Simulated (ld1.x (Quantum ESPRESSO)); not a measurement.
**Building the TM potential for manganese (PBE, scalar-relativistic).**

manganese (Mn), norm-conserving Troullier–Martins (Kleinman–Bylander form), made with ld1.x (Quantum ESPRESSO) 7.5 (PBE, scalar-relativistic). Core [Ne] 3s2, reference 3p6 3d5 4s1 4p0 (charge +1). Waves: 3p (bound): rc 1.05 bohr; 3d (bound): rc 1.10 bohr; 4s (bound): rc 1.65 bohr. Local part: the s channel. Core correction: a·sin(br)/r model core inside 0.56 bohr.

All-electron outer shells of the reference configuration (PBE, scalar-relativistic, ld1.x):

```json
{"shell": "3s", "level (eV)": "-94.10", "outermost node (bohr)": "0.34", "outermost maximum (bohr)": "0.74"}
{"shell": "3p", "level (eV)": "-62.83", "outermost node (bohr)": "0.31", "outermost maximum (bohr)": "0.75"}
{"shell": "3d", "level (eV)": "-14.91", "outermost node (bohr)": "–", "outermost maximum (bohr)": "0.76"}
{"shell": "4s", "level (eV)": "-11.88", "outermost node (bohr)": "1.05", "outermost maximum (bohr)": "2.38"}
{"shell": "4p", "level (eV)": "-7.19", "outermost node (bohr)": "1.15", "outermost maximum (bohr)": "2.95"}
```

(1) Estimate the cutoffs (Ry, on a coarse ladder) from which the occupation-weighted sum of valence levels, in a spherical-Bessel basis at the reference potential, stays within 10 and 1 mRy of its value at 400 Ry.

(2) What does a ghost test show?

(3) Which valence shell sets the plane-wave cutoff?

## Answers

(1) 160 Ry and 200 Ry.

(2) No extra level below or beside the all-electron valence levels (p, d, s, f tested).

(3) 3d: its level needs 160 Ry to come within 1 mRy, against 100 Ry for 3p.

Its largest configuration-test error is -302 meV (3p6 3d4 4s0 4p0). 3 of 7 tests not solved or not reliable. Not counted: 3p6 3d4 4s2 4p1 (solver errors, printed error -935 meV); 3p6 3d3 4s0 4p0 (solver errors, printed error -1.3 eV); 3p6 3d5 4s0 4p1 (solver errors, printed error -898 meV).

Timing: the run behind this took 2.9 s (wall time) on one thread (processor not recorded).
